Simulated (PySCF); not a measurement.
Order these species by their calculated properties.

Each SMILES stands for a single optimised conformer of the isolated species, non-relativistic unless stated; the electronic structure was computed with PySCF and density fitting.

Dipoles, sizes and rotational constants follow the conformer. The torsions of the flexible species, by atom-mapped SMILES:
- `[NH2:1][SiH2:2][O:3][SiH2:4][PH2:5]`: N1–Si2–O3–Si4 20°, Si2–O3–Si4–P5 -21°, H–N1–Si2–O3 -65°, H–N1–Si2–O3 74°, H–P5–Si4–O3 -80°, H–P5–Si4–O3 -173°
- `[N:1]#[C:2][CH2:3][C:4](=[O:5])[C:6]([F:7])([F:8])[F:9]`: C2–C3–C4–O5 121°, C3–C4–C6–F7 84°
- `[CH2:1]=[CH:2][O:3]/[C:4](=[CH:5]\[Cl:6])[C:7]([F:8])([F:9])[F:10]`: C1–C2–O3–C4 -19°, C2–O3–C4–C5 128°, O3–C4–C7–F8 -129°
- `[CH3:1][C@@H:2]([CH2:3][C:4]#[N:5])[SiH2:6][Cl:7]`: C1–C2–C3–C4 64°, C1–C2–Si6–Cl7 -179°
- `[CH2:1]=[CH:2][c:3]1[cH:4][cH:5][c:6]([F:7])[cH:8][cH:9]1`: C1–C2–C3–C4 180°
- `[CH2:1]=[C:2]/[C:3](=[CH:4]/[O:5][CH:6]=[O:7])[O:8][CH3:9]`: C3–C4–O5–C6 180°, C4–O5–C6–O7 0°, C2–C3–O8–C9 0°
- `[CH2:1]=[CH:2][c:3]1[cH:4][cH:5][cH:6][c:7]([F:8])[cH:9]1`: C1–C2–C3–C4 180°

(1) Rank by static isotropic polarisability, lowest first (PBE0/def2-SVPD at GFN2-xTB geometries).
A. `C=CO/C(=C\Cl)C(F)(F)F`
B. `FC1=C[C@H]2C=C[C@@H]1C=C2`
C. `N[SiH2]O[SiH2]P`
D. `N#CCC(=O)C(F)(F)F`

(2) Rank by lowest triplet excitation (Tamm–Dancoff), highest first (TDA PBE0/def2-SVPD at GFN2-xTB geometries).
A. `N[SiH2]O[SiH2]P`
B. `C1[C@H]2C=C[C@H](C=C2)C=1F`
C. `C(C[C@H](C)[SiH2]Cl)#N`
D. `C=CO/C(=C\Cl)C(F)(F)F`
E. `N#CCC(=O)C(F)(F)F`

(3) By how much do the two ends of that ranking differ?

(4) Rank by smallest rotational constant, lowest first (GFN2-xTB).
A. `C=[C]/C(=C/OC=O)OC` [radical]
B. `C=CC1=CC=C(F)C=C1`
C. `C=Cc1cccc(F)c1`
D. `N#CCC(=O)C(F)(F)F`
E. `C[C@@H](CC#N)[SiH2]Cl`
F. `FC1=C[C@H]2C=C[C@@H]1C=C2`

(5) Give the two extremes of that set in cm⁻¹.

(6) Rank by dipole moment, highest first (PBE0/def2-SVPD at GFN2-xTB geometries).
A. `N#CCC(=O)C(F)(F)F`
B. `C[C@@H](CC#N)[SiH2]Cl`
C. `[SiH2](O[SiH2]N)P`
D. `C=CO/C(=C\Cl)C(F)(F)F`
E. `FC1=C[C@H]2C=C[C@@H]1C=C2`

(7) Give the two extremes of that set in atomic units.

(8) Rank by HOMO energy, lowest first (PBE0/def2-SVPD at GFN2-xTB geometries).
A. `N#CCC(=O)C(F)(F)F`
B. `C1(F)[C@H]2C=C[C@H](C=C2)C=1`
C. `C[C@@H](CC#N)[SiH2]Cl`
D. `C=CO/C(=C\Cl)C(F)(F)F`

(9) Rank by electronic spatial extent ⟨r²⟩ about the centre of nuclear charge, highest first (PBE0/def2-SVPD at GFN2-xTB geometries).
A. `C=CO/C(=C\Cl)C(F)(F)F`
B. `C[C@@H](CC#N)[SiH2]Cl`
C. `N#CCC(=O)C(F)(F)F`
D. `[SiH2](P)O[SiH2]N`
E. `FC1=C[C@H]2C=C[C@@H]1C=C2`

## Answers

(1) D (54.8 au), B (78.6 au), A (81.7 au), C (89.1 au).

(2) C (6.41 eV), A (5.50 eV), D (3.71 eV), E (3.58 eV), B (3.39 eV).

(3) By 3.02 eV, between `C[C@@H](CC#N)[SiH2]Cl` and `FC1=C[C@H]2C=C[C@@H]1C=C2`.

(4) A (0.687 GHz), B (0.823 GHz), C (0.887 GHz), E (0.973 GHz), D (1.135 GHz), F (1.676 GHz).

(5) `C=[C]/C(=C/OC=O)OC` [doublet state]: 0.0229 cm⁻¹; `FC1=C[C@H]2C=C[C@@H]1C=C2`: 0.0559 cm⁻¹.

(6) B (3.95 D), A (3.33 D), E (1.70 D), C (1.10 D), D (0.95 D).

(7) `C=CO/C(=C\Cl)C(F)(F)F`: 0.37 au; `C[C@@H](CC#N)[SiH2]Cl`: 1.56 au.

(8) A (-9.17 eV), C (-8.68 eV), D (-7.37 eV), B (-6.15 eV).

(9) A (1655 bohr²), B (1247 bohr²), D (1064 bohr²), C (1022 bohr²), E (879 bohr²).

Run times: 8 timed runs behind this (inputs of 11 to 16 atoms) needed 20 to 82 s of wall time each (median 58 s), on one thread of various Arm Neoverse and Intel Xeon processors (where recorded). Some hosts were shared with other jobs, which can slow a run.
